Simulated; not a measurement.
Values are calculated unless marked as measured or tabulated.
Neutral flerovium inside a hard spherical wall (all orbitals vanish at R), configuration held at [Rn] 5f14 6d10 7s2 7p2 and not refilled when levels cross. Level of theory: scalar-relativistic Kohn-Sham, PBE, spin-unpolarised, spherical densities, point nucleus (a radial shooting solver on a logarithmic mesh with Libxc functionals). Eigenvalues in eV, with the zero of energy where the potential of the charges vanishes at infinity; a dash marks a level that is unbound or too diffuse for the functional's potential to be trusted. A positive occupied level is held by the wall or, in an anion where self-interaction has pushed it up, behind a barrier. The pressure on the wall is -dE/dV.

[
 {"R (bohr)": "free", "E (hartree)": "-49435.8760", "kinetic (hartree)": "68228.942", "e(6p)": "-77.399", "e(6d)": "-17.098", "e(7s)": "-15.819", "e(7p)": "-3.207", "e(7d, empty)": "-", "e(6f, empty)": "-", "pressure (GPa)": "0"},
 {"R (bohr)": "20", "E (hartree)": "-49435.8760", "kinetic (hartree)": "68228.944", "e(6p)": "-77.399", "e(6d)": "-17.098", "e(7s)": "-15.819", "e(7p)": "-3.207", "e(7d, empty)": "0.548", "e(6f, empty)": "1.342", "pressure (GPa)": "< 0.0001"},
 {"R (bohr)": "12", "E (hartree)": "-49435.8758", "kinetic (hartree)": "68228.946", "e(6p)": "-77.370", "e(6d)": "-17.070", "e(7s)": "-15.792", "e(7p)": "-3.184", "e(7d, empty)": "1.297", "e(6f, empty)": "3.160", "pressure (GPa)": "0.00384"},
 {"R (bohr)": "10", "E (hartree)": "-49435.8744", "kinetic (hartree)": "68228.955", "e(6p)": "-77.270", "e(6d)": "-16.971", "e(7s)": "-15.700", "e(7p)": "-3.099", "e(7d, empty)": "1.990", "e(6f, empty)": "4.449", "pressure (GPa)": "0.0353"},
 {"R (bohr)": "4", "E (hartree)": "-49435.1965", "kinetic (hartree)": "68232.262", "e(6p)": "-70.163", "e(6d)": "-10.363", "e(7s)": "-9.329", "e(7p)": "7.624", "e(7d, empty)": "27.018", "e(6f, empty)": "24.481", "pressure (GPa)": "138"},
 {"R (bohr)": "3.5", "E (hartree)": "-49434.4477", "kinetic (hartree)": "68235.864", "e(6p)": "-65.811", "e(6d)": "-6.350", "e(7s)": "-4.772", "e(7p)": "15.543", "e(7d, empty)": "41.136", "e(6f, empty)": "32.276", "pressure (GPa)": "430"},
 {"R (bohr)": "2.5", "E (hartree)": "-49427.1703", "kinetic (hartree)": "68267.618", "e(6p)": "-42.648", "e(6d)": "17.905", "e(7s)": "28.802", "e(7p)": "69.281", "e(7d, empty)": "120.42", "e(6f, empty)": "72.361", "pressure (GPa)": "6730"},
 {"R (bohr)": "2", "E (hartree)": "-49409.1613", "kinetic (hartree)": "68339.078", "e(6p)": "-9.619", "e(6d)": "58.861", "e(7s)": "96.034", "e(7p)": "165.85", "e(7d, empty)": "242.98", "e(6f, empty)": "133.49", "pressure (GPa)": "38100"},
 {"R (bohr)": "1.5", "E (hartree)": "-49332.2197", "kinetic (hartree)": "68618.261", "e(6p)": "92.288", "e(6d)": "192.30", "e(7s)": "328.53", "e(7p)": "462.75", "e(7d, empty)": "586.18", "e(6f, empty)": "310.98", "pressure (GPa)": "327000"}
]

Time and hardware: 9 timed runs behind this took 0.25 to 0.31 s of wall time each (median 0.27 s), on one thread (processor not recorded).
